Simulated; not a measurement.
Reactions of CH$_{6}$SSeSi (`C[Se][SiH2]S`).

Computed with an electronic-structure code on PBE0-D4/def2-TZVP structures; ΔE is electronic, products minus reactants. CCSD(T)/CBS adds triple-zeta CCSD(T) − MP2 to the extrapolated MP2 energy (def2 sets, frozen cores). This one scheme is used for every species. DFT in def2-TZVPP. B3LYP here is the variant with VWN-RPA as its local correlation; programs differ in this. Triplets are unrestricted, without spin–orbit coupling. Elements past krypton have def2 core potentials. For In, Se outer-core shells are correlated without core-valence functions, which leaves a few kJ/mol of doubt a bond. Scalar relativity is left out up to krypton. Each species was taken in one conformer, which may not be the lowest.

| reaction | CCSD(T)/CBS(def2) (kJ/mol) |
| --- | --- |
| `C[Se][SiH2]S` + HCl → `C[Se][SiH2]Cl` + H₂S | -34 |
| `C[Se][SiH2]S` + H₂ → `C[Se][SiH3]` + H₂S | 47 |
| `C[Se][SiH2]S` + `NCCS` → `C[Se]CN` + `SC[SiH2]S` | 69 |
| `C[Se][SiH2]S` + `C[SeH]` → `C[Se][SiH2][Se]C` + H₂S | -4 |
| `C[Se][SiH2]S` + `C[NH][AlH][SH]` → `C[N](C)[AlH][SH]` + `S[SiH2][SeH]` | 30 |
| `C[Se][SiH2]S` + `[F][InH][F]` → `C[Se][In]([F])[F]` + `[SiH3]S` | ? |
| `C[Se][SiH2]S` + H₂O → `C[Se][SiH2]O` + H₂S | -23 |
| `C[Se][SiH2]S` + `[BH2][AlH2]` → `C[Se][BH][AlH2]` + `[SiH3]S` | -45 |
| `C[Se][SiH2]S` → `[CH2]` (triplet) + `S[SiH2][SeH]` | ? |
| `C[Se][SiH2]S` + `COCC=N` → `C[Se]CC=N` + `CO[SiH2]S` | ? |

Task: Fill in the missing values. (Estimate.)

Result: The calculation gave: `C[Se][SiH2]S` + `[F][InH][F]` → `C[Se][In]([F])[F]` + `[SiH3]S`: -29.0 kJ/mol; `C[Se][SiH2]S` → `[CH2]` (triplet) + `S[SiH2][SeH]`: +436.6 kJ/mol; `C[Se][SiH2]S` + `COCC=N` → `C[Se]CC=N` + `CO[SiH2]S`: -69.5 kJ/mol.

Largest T1 diagnostic: 0.017, for `[F][InH][F]`.

Wall times of runs on species here (2 to 13 atoms): PBE0-D4/def2-TZVPP single point (25 runs), 0.05 to 16 s each on 2 to 4 threads, plus one NVIDIA H100 GPU for 2 of the runs; PBE0-D4/def2-TZVP vibrational analysis (17 runs), 0.15 s to 5.3 min each on 2 to 4 threads, plus one NVIDIA H100 GPU for one of the runs. They ran on various AMD EPYC, Arm Neoverse and Intel Xeon processors (where recorded). Some hosts and some GPUs were shared, and the program was a development build.
